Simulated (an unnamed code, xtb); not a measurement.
System: ScF, charge 0, multiplicity 1. SMILES: [F][Sc]

Atoms: Sc1, F2. Bonds: Sc1-F2.

Optimised bond lengths (Å) and angles (degrees) at several levels: GFN-FF with xtb; r2SCAN/def2-TZVP with the unnamed code; wB97X-V/def2-TZVP with the unnamed code.

```
coordinate  GFN-FF  r2SCAN/def2-TZVP  wB97X-V/def2-TZVP
----------  ------  ----------------  -----------------
Sc1-F2       1.712             1.785                  …
```

**Question.** Complete the blanks.

**Answer.** 
- Sc1-F2, wB97X-V/def2-TZVP: 1.794
